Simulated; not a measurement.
The selenium ion Se5+, configuration [Ar] 3d10 4s1. Calculated with a radial shooting solver on a logarithmic mesh with Libxc functionals: scalar-relativistic Kohn-Sham, LDA (Slater exchange, Perdew-Wang correlation), spin-polarised, spherical densities, finite nucleus; open shells are filled with parallel spins first; Fermi nuclear charge, rms radius 4.14 fm.

Normalised radial functions P(r) = r R(r), r in bohr:

```
   r/bohr * 3s up, o 3d down (the largest magnitude, 1.47, reaches the edge; | marks zero, & curves that meet)
 0.002842                             o  *
 0.003672                             o  *
 0.004781                             o   *
 0.006176                             o    *
 0.008042                             o     *
  0.01047                             o      *
  0.01353                             o       *
  0.01761                             o       *
  0.02275                             o        *
  0.02963                             o       *
  0.03858                             o     *
  0.04983                             |o*
  0.06489                          *  | o
  0.08382                     *       |  o
   0.1091                *            |    o
   0.1421              *              |       o
   0.1836                   *         |           o
    0.239                             *               o
   0.3088                             |            *      o
   0.4021                             |                      o*
   0.5236                             |                      o   *
   0.6763                             |                   o *
   0.8806                             |            * o
    1.138                             |     *  o
    1.481                             | *  o
    1.929                             * o
    2.491                             &
    3.244                             &
    4.191                             &
    5.457                             &
```

3s up: eigenvalue -281.78 eV, 2 radial nodes at r = 0.0569, 0.239 bohr, <r> = 0.574 bohr, 90 % of the charge inside 0.856 bohr. 3d down: eigenvalue -121.82 eV, 0 radial nodes, <r> = 0.618 bohr, 90 % of the charge inside 1.02 bohr.

Time and hardware: the run behind this took 10 s on one thread (processor not recorded).
